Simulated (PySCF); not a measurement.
Isomers of C7H15P.

All values: PBE0/pcSseg-1 (PySCF) at GFN2-xTB geometries, gas phase, one conformer each.

Question: Rank by the lowest Hirshfeld charge on any atom, lowest value first.
A. `[CH3:1][CH2:2][C:3]([CH3:4])([CH3:5])[P:6]1[CH2:7][CH2:8]1` with C1–C2–C3–C4 62°, C2–C3–P6–C7 122°
B. `[CH2:1]=[CH:2][P:3]([CH3:4])[CH2:5][CH2:6][CH2:7][CH3:8]` with C1–C2–P3–C4 -133°, C2–P3–C5–C6 -75°, P3–C5–C6–C7 -179°, C5–C6–C7–C8 179°
C. `[CH2:1]=[P:2]([CH3:3])([CH3:4])[CH:5]1[CH2:6][CH2:7][CH2:8]1` with C1–P2–C5–C6 45°, P2–C5–C6–C7 -102°, C5–C6–C7–C8 -10°, C6–C7–C8–C5 10°, P2–C5–C8–C7 101°

Answer: C (-0.328 e), B (-0.168 e), A (-0.126 e).

Question: Rank by the highest Hirshfeld charge on any atom, lowest value first.
A. `[CH2:1]=[CH:2][P:3]([CH3:4])[CH2:5][CH2:6][CH2:7][CH3:8]` with C1–C2–P3–C4 -133°, C2–P3–C5–C6 -75°, P3–C5–C6–C7 -179°, C5–C6–C7–C8 179°
B. `[CH2:1]=[P:2]([CH3:3])([CH3:4])[CH:5]1[CH2:6][CH2:7][CH2:8]1` with C1–P2–C5–C6 45°, P2–C5–C6–C7 -102°, C5–C6–C7–C8 -10°, C6–C7–C8–C5 10°, P2–C5–C8–C7 101°
C. `[CH3:1][C:2]([CH3:3])([CH3:4])[CH2:5][P:6]1[CH2:7][CH2:8]1` with C2–C5–P6–C7 -158°
D. `[CH3:1][CH2:2][CH2:3][PH:4][CH:5]1[CH2:6][CH2:7][CH2:8]1` with C1–C2–C3–P4 179°, C2–C3–P4–C5 166°, C3–P4–C5–C6 -177°, P4–C5–C6–C7 -129°, C5–C6–C7–C8 11°, C6–C7–C8–C5 -11°, P4–C5–C8–C7 129°

Answer: D (+0.105 e), C (+0.126 e), A (+0.151 e), B (+0.374 e).

Question: Rank by HOMO energy, lowest first.
A. `[CH3:1][CH2:2][CH2:3][CH2:4][P:5]1[CH2:6][CH2:7][CH2:8]1` with C1–C2–C3–C4 180°, C2–C3–C4–P5 61°, C3–C4–P5–C6 84°, C4–P5–C6–C7 85°, P5–C6–C7–C8 13°, C6–C7–C8–P5 -13°, C4–P5–C8–C7 -87°
B. `[CH3:1][CH2:2][P:3]1[CH2:4][CH2:5][CH2:6][CH2:7][CH2:8]1` with C1–C2–P3–C4 174°, C2–P3–C4–C5 -160°, P3–C4–C5–C6 66°, C4–C5–C6–C7 -62°, C5–C6–C7–C8 62°
C. `[CH3:1][C:2]([CH3:3])([CH3:4])[CH2:5][P:6]1[CH2:7][CH2:8]1` with C2–C5–P6–C7 -158°
D. `[CH3:1][CH2:2][CH2:3][PH:4][CH:5]1[CH2:6][CH2:7][CH2:8]1` with C1–C2–C3–P4 179°, C2–C3–P4–C5 166°, C3–P4–C5–C6 -177°, P4–C5–C6–C7 -129°, C5–C6–C7–C8 11°, C6–C7–C8–C5 -11°, P4–C5–C8–C7 129°
E. `[CH2:1]=[P:2]([CH3:3])([CH3:4])[CH:5]1[CH2:6][CH2:7][CH2:8]1` with C1–P2–C5–C6 45°, P2–C5–C6–C7 -102°, C5–C6–C7–C8 -10°, C6–C7–C8–C5 10°, P2–C5–C8–C7 101°
F. `[CH2:1]=[CH:2][P:3]([CH3:4])[CH2:5][CH2:6][CH2:7][CH3:8]` with C1–C2–P3–C4 -133°, C2–P3–C5–C6 -75°, P3–C5–C6–C7 -179°, C5–C6–C7–C8 179°

Answer: C (-6.95 eV), D (-6.77 eV), F (-6.65 eV), B (-6.46 eV), A (-6.28 eV), E (-5.18 eV).

All values together:

| SMILES | μ (D) | HOMO (eV) | LUMO (eV) | lowest IAO charge (e) | highest IAO charge (e) | lowest Hirshfeld charge (e) | highest Hirshfeld charge (e) |
| --- | --- | --- | --- | --- | --- | --- | --- |
| CC(C)(C)CP1CC1 | 1.20 | -6.95 | 0.73 | -0.434 (C) | +0.385 (P) | -0.125 (C) | +0.126 (P) |
| CCCP1[C@@H](C)[C@@H]1C | 1.46 | -6.66 | 0.67 | -0.423 (C) | +0.341 (P) | -0.121 (C) | +0.106 (P) |
| CCP(CC)C1CC1 | 1.24 | -6.55 | 1.10 | -0.426 (C) | +0.478 (P) | -0.123 (C) | +0.158 (P) |
| CPC1CCCCC1 | 1.36 | -6.72 | 0.92 | -0.604 (C) | +0.325 (P) | -0.166 (C) | +0.106 (P) |
| C=CP(C)CCCC | 1.15 | -6.65 | -0.15 | -0.608 (C) | +0.496 (P) | -0.168 (C) | +0.151 (P) |
| CCCPC1CCC1 | 1.30 | -6.77 | 0.87 | -0.425 (C) | +0.318 (P) | -0.117 (C) | +0.105 (P) |
| CCC(C)(C)P1CC1 | 1.30 | -6.83 | 0.79 | -0.436 (C) | +0.365 (P) | -0.126 (C) | +0.121 (P) |
| C=CPCC(C)(C)C | 1.18 | -6.54 | -0.10 | -0.423 (C) | +0.353 (P) | -0.124 (C) | +0.128 (P) |
| C=CP(CC)CCC | 1.12 | -6.64 | -0.11 | -0.429 (C) | +0.480 (P) | -0.121 (C) | +0.152 (P) |
| C=P(C)(C)C1CCC1 | 3.16 | -5.18 | 0.85 | -0.922 (C) | +1.175 (P) | -0.328 (C) | +0.374 (P) |
| CCCCP1CCC1 | 1.26 | -6.28 | 0.60 | -0.438 (C) | +0.440 (P) | -0.118 (C) | +0.149 (P) |
| CCP1CCCCC1 | 1.24 | -6.46 | 1.11 | -0.438 (C) | +0.462 (P) | -0.122 (C) | +0.143 (P) |

Conformers: `[CH3:1][C:2]([CH3:3])([CH3:4])[CH2:5][P:6]1[CH2:7][CH2:8]1` with C2–C5–P6–C7 -158°; `[CH3:1][CH2:2][CH2:3][P:4]1[C@@H:5]([CH3:6])[C@@H:7]1[CH3:8]` with C1–C2–C3–P4 62°, C2–C3–P4–C5 138°; `[CH3:1][CH2:2][P:3]([CH2:4][CH3:5])[CH:6]1[CH2:7][CH2:8]1` with C1–C2–P3–C4 176°, C2–P3–C4–C5 -176°, C2–P3–C6–C7 -165°; `[CH3:1][PH:2][CH:3]1[CH2:4][CH2:5][CH2:6][CH2:7][CH2:8]1` with C1–P2–C3–C4 -78°, P2–C3–C4–C5 -178°, C3–C4–C5–C6 58°, C4–C5–C6–C7 -58°, C5–C6–C7–C8 58°; `[CH2:1]=[CH:2][P:3]([CH3:4])[CH2:5][CH2:6][CH2:7][CH3:8]` with C1–C2–P3–C4 -133°, C2–P3–C5–C6 -75°, P3–C5–C6–C7 -179°, C5–C6–C7–C8 179°; `[CH3:1][CH2:2][CH2:3][PH:4][CH:5]1[CH2:6][CH2:7][CH2:8]1` with C1–C2–C3–P4 179°, C2–C3–P4–C5 166°, C3–P4–C5–C6 -177°, P4–C5–C6–C7 -129°, C5–C6–C7–C8 11°, C6–C7–C8–C5 -11°, P4–C5–C8–C7 129°; `[CH3:1][CH2:2][C:3]([CH3:4])([CH3:5])[P:6]1[CH2:7][CH2:8]1` with C1–C2–C3–C4 62°, C2–C3–P6–C7 122°; `[CH2:1]=[CH:2][PH:3][CH2:4][C:5]([CH3:6])([CH3:7])[CH3:8]` with C1–C2–P3–C4 122°, C2–P3–C4–C5 176°; `[CH2:1]=[CH:2][P:3]([CH2:4][CH3:5])[CH2:6][CH2:7][CH3:8]` with C1–C2–P3–C4 129°, C2–P3–C4–C5 177°, C2–P3–C6–C7 72°, P3–C6–C7–C8 180°; `[CH2:1]=[P:2]([CH3:3])([CH3:4])[CH:5]1[CH2:6][CH2:7][CH2:8]1` with C1–P2–C5–C6 45°, P2–C5–C6–C7 -102°, C5–C6–C7–C8 -10°, C6–C7–C8–C5 10°, P2–C5–C8–C7 101°; `[CH3:1][CH2:2][CH2:3][CH2:4][P:5]1[CH2:6][CH2:7][CH2:8]1` with C1–C2–C3–C4 180°, C2–C3–C4–P5 61°, C3–C4–P5–C6 84°, C4–P5–C6–C7 85°, P5–C6–C7–C8 13°, C6–C7–C8–P5 -13°, C4–P5–C8–C7 -87°; `[CH3:1][CH2:2][P:3]1[CH2:4][CH2:5][CH2:6][CH2:7][CH2:8]1` with C1–C2–P3–C4 174°, C2–P3–C4–C5 -160°, P3–C4–C5–C6 66°, C4–C5–C6–C7 -62°, C5–C6–C7–C8 62°.

Time and hardware: 12 timed runs behind this (PBE0/pcSseg-1 NMR shielding; inputs of 23 atoms) took 33 s to 2.4 min of wall time each (median 48 s), on one thread of various Arm Neoverse and Intel Xeon processors (where recorded). Some hosts were shared, so the times are rough.
